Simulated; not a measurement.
At2+, configuration [Hg] 6p2 7p1 (not the ground configuration).

All-electron calculation, Dirac Kohn-Sham, PBEsol, spin-unpolarised, spherical densities, finite nucleus; open shells fill j = l - 1/2 first; Fermi nuclear charge, rms radius 5.5391 fm. Program: a radial shooting solver on a logarithmic mesh with Libxc functionals.

Energy parts (Ry):
| part | energy |
|---|---|
| total | -45824.1945 |
| kinetic | 54019.6081 |
| electron-nucleus | -116400.5425 |
| Hartree | 17374.3335 |
| exchange-correlation | -817.5935 |

Orbitals (lengths in bohr, moments of r in powers of bohr; r(90%) holds 90 % of the orbital's charge):
orbital,occ.,eigenvalue (Ry),<r^2>,<r^4>,r(90%),small-component weight
1s1/2,2,-7031.070,0.0003256,2.960e-07,0.0281,1.06e-01
2s1/2,2,-1274.989,0.004858,0.00004173,0.100,2.46e-02
2p1/2,2,-1226.961,0.003396,0.00002436,0.0872,2.47e-02
2p3/2,4,-1035.988,0.004572,0.00004103,0.0995,2.15e-02
3s1/2,2,-312.3094,0.03144,0.001498,0.244,8.34e-03
3p1/2,2,-290.3832,0.02845,0.001288,0.235,8.29e-03
3p3/2,4,-247.3374,0.03471,0.001887,0.259,7.35e-03
3d3/2,4,-211.3524,0.02633,0.001223,0.233,7.24e-03
3d5/2,6,-202.2962,0.02802,0.001369,0.240,7.00e-03
4s1/2,2,-74.81129,0.1491,0.03202,0.521,2.92e-03
4p1/2,2,-65.16338,0.1503,0.03335,0.527,2.83e-03
4p3/2,4,-54.40601,0.1804,0.04782,0.577,2.46e-03
4d3/2,4,-38.69580,0.1848,0.05342,0.595,2.26e-03
4d5/2,6,-36.68920,0.1949,0.05931,0.611,2.17e-03
4f5/2,6,-16.20948,0.2044,0.07884,0.653,1.81e-03
4f7/2,8,-15.73199,0.2102,0.08329,0.662,1.78e-03
5s1/2,2,-15.33692,0.6974,0.6927,1.12,8.37e-04
5p1/2,2,-11.88093,0.7834,0.8949,1.20,7.49e-04
5p3/2,4,-9.68150,0.9526,1.328,1.32,6.31e-04
5d3/2,4,-4.75271,1.378,3.024,1.63,4.45e-04
5d5/2,6,-4.46206,1.470,3.449,1.68,4.19e-04
6s1/2,2,-2.98322,3.871,21.66,2.65,1.69e-04
6p1/2,2,-2.13063,5.088,38.51,3.07,1.28e-04
6p3/2,0,-1.83005,6.259,58.31,3.41,1.06e-04
6d3/2,0,-0.90052,14.05,305.1,5.21,4.82e-05
6d5/2,0,-0.87660,14.85,338.3,5.35,4.59e-05
7s1/2,0,-0.95555,20.53,581.6,6.04,3.60e-05
7p1/2,1,-0.75186,27.23,1017,6.93,2.81e-05
7p3/2,0,-0.69344,30.97,1310,7.38,2.59e-05

The highest occupied level is 7p1/2 at -10.230 eV. The configuration is held as typed, so some empty levels lie below it. Summed over all electrons, <r^2> = 72.96 bohr^2, which gives a Langevin (diamagnetic) susceptibility term of -57.8 x 10^-6 cm^3/mol. The electron density at the nucleus is 3.499e+06 e/bohr^3. The density falls to 0.001 e/bohr^3 at r = 4.93 bohr.

Timing: the run behind this took 0.21 s on one thread (processor not recorded).
